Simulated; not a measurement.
Reactions of C2H5ClFIn (`C[CH2][In]([F])[Cl]`).

Computed with an electronic-structure code on PBE0-D4/def2-TZVP structures; ΔE is electronic, products minus reactants. CCSD(T)/CBS is the MP2 limit (def2-TZVPP, def2-QZVPP) plus CCSD(T) − MP2 in def2-TZVPP, frozen cores. This one scheme is used for every species. Elements past krypton have def2 core potentials. For In outer-core shells are correlated without core-valence functions, which leaves a few kJ/mol of doubt a bond. One conformer a species, not always the lowest.

Question: Order these by ΔE at CCSD(T)/CBS, lowest first. (An estimate is asked.)
A. `C[CH2][In]([F])[Cl]` + NH₃ → `C[CH2][In]([NH2])[Cl]` + H–F
B. `C[CH2][In]([F])[Cl]` + propane → `C[CH2][In]([Cl])[CH](C)C` + H–F
C. `C[CH2][In]([F])[Cl]` + tert-butanol → `CC(C)(C)[O][In]([F])[Cl]` + ethane
D. `C[CH2][In]([F])[Cl]` + `S[SiH2]Cl` → `CCS[SiH2]Cl` + `[F][InH][Cl]`

Answer: C (-34.6 kJ/mol), D (+33.1 kJ/mol), A (+46.5 kJ/mol), B (+85.9 kJ/mol).

Largest T1 diagnostic: 0.015, for `[F][InH][Cl]`.

Wall times of runs on species here: CCSD(T)/def2-TZVPP single point (12 runs), 0.25 s to 17 min each. They ran on 2 to 4 threads of various AMD EPYC and Arm Neoverse processors (where recorded), plus one NVIDIA H100 GPU for 3 of the runs. Some shared hosts and GPUs; development build.
